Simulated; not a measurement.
## Redistribution: SiH2(SiH3)Br + SiH2(CH3)(OH) → SiH2(OH)(SiH3) + SiH2(CH3)Br

Species: SiH2(SiH3)Br, singlet; SiH2(CH3)(OH), singlet; SiH2(OH)(SiH3), singlet; SiH2(CH3)Br, singlet. The partners trade Br for OH; both sit on Si, so the bond types are kept.

Shapes, held fixed at every level: PBE0-D4/def2-TZVP. Flexible molecules stand in one conformer, not always the lowest. Programs: an electronic-structure code. The zero-point and thermal change to 298 K, harmonic and unscaled (PBE0-D4/def2-TZVP), is +0.1 kJ/mol.

```csv
level,kind,ΔH(298 K) (kJ/mol),less CCSD(T)/def2-TZVPP,core time (sum over the molecules)
SPW92/def2-TZVPP,LDA,+4.8,-1.6,10 s
PBE-D4/def2-TZVPP,GGA,+4.8,-1.6,20 s
r2SCAN-D4/def2-TZVPP,meta-GGA,+5.4,-1.0,34 s
PBE0-D4/def2-TZVPP,global hybrid,+5.6,-0.8,19 s
B2PLYP/def2-TZVPP,double hybrid,+5.9,-0.5,35 s
CCSD(T)/def2-SVP,coupled cluster or CI,+7.1,+0.7,25 s
CCSD/def2-SVP,coupled cluster or CI,+7.2,+0.8,–
CCSD(T)/def2-TZVPP,coupled cluster or CI,+6.4,0.0,6.6 min
```

The highest level, CCSD(T)/def2-TZVPP, gives ΔH(298 K) = +6.4 kJ/mol; the levels span +4.8 to +7.2. The column of differences is taken from that level and isn't an error. No measured value is set beside it here. Relativity is left out for Br. Outer-core shells of Br are correlated, in sets that cover them unevenly. Core time is wall time times threads, on shared x86 and Arm servers, and rough.

Cost: 32 timed runs behind this (inputs of 8 to 9 atoms) needed 0.55 s to 2.9 min of wall time each (median 3.8 s), on 2 threads of AMD EPYC 7R13 (where recorded), plus one NVIDIA H100 GPU for one of the runs. Some hosts and some GPUs were shared, so the times are rough. The program was a development build.
